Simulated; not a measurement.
Values are calculated unless marked as measured or tabulated.
Species: Bk35+. Configuration: [Kr] 4d10 4f14 5s2. Level of theory: scalar-relativistic Kohn-Sham, BLYP, spin-polarised, spherical densities, finite nucleus; Fermi nuclear charge, rms radius 5.82 fm (estimated from 0.836 A^(1/3) + 0.57 fm) (a radial shooting solver on a logarithmic mesh with Libxc functionals).

Unscreened Slater integrals over Kohn-Sham orbitals (eV). They are taken over the spin-up orbitals.

\begin{tabular}{lr}
integral & value \\ \hline
F0(5s,5s) & 44.099 \\
F0(5s,4f) & 52.750 \\
G3(5s,4f) & 6.1354 \\
F0(5s,4d) & 52.338 \\
G2(5s,4d) & 6.4488 \\
F0(5s,4p) & 52.613 \\
G1(5s,4p) & 5.3357 \\
F0(4f,4f) & 79.778 \\
F2(4f,4f) & 41.860 \\
F4(4f,4f) & 27.211 \\
F6(4f,4f) & 19.873 \\
F0(4f,4d) & 77.067 \\
F2(4f,4d) & 38.449 \\
F4(4f,4d) & 24.964 \\
G1(4f,4d) & 41.007 \\
G3(4f,4d) & 27.720 \\
G5(4f,4d) & 20.192 \\
F0(4f,4p) & 78.055 \\
F2(4f,4p) & 39.527 \\
G2(4f,4p) & 32.531 \\
G4(4f,4p) & 23.503 \\
F0(4d,4d) & 75.751 \\
F2(4d,4d) & 38.658 \\
F4(4d,4d) & 26.185 \\
F0(4d,4p) & 76.588 \\
F2(4d,4p) & 39.324 \\
G1(4d,4p) & 49.419 \\
G3(4d,4p) & 31.396 \\
F0(4p,4p) & 77.623 \\
F2(4p,4p) & 40.474 \\
\end{tabular}

The calculation behind this took 0.25 s (wall time) on one thread (processor not recorded).
